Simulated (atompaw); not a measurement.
## Cutoff test, neptunium, PAW (atompaw)

atompaw 4.2.0.5 input, output lines left out:

```
Np 93
LDA-PW scalarrelativistic loggrid 2001 logderivrange -6 5 276
7 7 6 5 0 0
7 1 0
6 2 2
5 3 3
0 0 0
c
c
c
c
c
v
v
c
c
c
c
v
v
c
c
c
v
c
v
3
3.00 2.75 2.05 1.60
n
n
y
0.35
n
y
-0.15
n
custom polynom2 7 10 vanderbiltortho besselshape
4 1 troulliermartins
1.60
3.00
3.00
3.00
3.00
3.00
3.00
3.00
```

The pseudo-atom Hamiltonian at the reference potential is diagonalised in spherical Bessel functions j_l(qr) that vanish at 20 bohr, with q² up to the cutoff. All-electron valence levels (Ry): 6s -3.9032, 7s -0.3564, 6p -1.9323, 7p -0.0954, 6d -0.2362, 5f -0.5618.

Q: How do the lowest levels (Ry) of each channel move with the cutoff, and are there ghosts?

A:

```csv
cutoff (Ry),s #1,s #2,s #3,s #4,p #1,p #2,p #3,p #4,d #1,d #2,f #1,f #2,Σ f·Δε (mRy)
8,-3.8840,-0.3560,0.0013,0.1106,-1.9197,-0.0941,0.0518,0.1834,-0.2218,0.0536,-0.5467,0.1006,189.1
12,-3.8891,-0.3562,0.0012,0.1103,-1.9296,-0.0951,0.0516,0.1831,-0.2341,0.0529,-0.5539,0.1006,73.1
18,-3.9003,-0.3564,-0.0970,0.0061,-1.9312,-0.0952,0.0516,0.1829,-0.2350,0.0528,-0.5604,0.1006,19.5
25,-3.9029,-1.0940,-0.3563,0.0017,-1.9318,-0.0953,0.0511,0.1358,-0.2358,0.0528,-0.5611,0.1006,6.9
30,-3.9030,-1.6575,-0.3564,0.0015,-1.9321,-0.4011,-0.0953,0.0516,-0.2359,0.0528,-0.5615,0.1006,3.6
40,-3.9032,-2.1812,-0.3564,0.0015,-1.9322,-0.9088,-0.0953,0.0516,-0.2361,0.0528,-0.5617,0.1006,1.7
50,-3.9032,-2.2538,-0.3564,0.0014,-1.9323,-1.0406,-0.0953,0.0516,-0.2362,0.0528,-0.5617,0.1006,0.9
60,-3.9032,-2.2580,-0.3564,0.0014,-1.9323,-1.0496,-0.0953,0.0516,-0.2362,0.0528,-0.5618,0.1006,0.5
400,-3.9032,-2.2595,-0.3564,0.0014,-1.9323,-1.0508,-0.0953,0.0516,-0.2362,0.0528,-0.5618,0.1006,0.0
```

Result: ghost states, extra bound levels that the all-electron valence spectrum of the same l lacks: s at -30.7 eV, p at -14.3 eV (a true bound ghost makes a file unfit for plane-wave use); 10 mRy is reached at 25 Ry and 1 mRy at 50 Ry.

Time and hardware: the atompaw run behind this took 28 s (wall time) on one thread (processor not recorded).
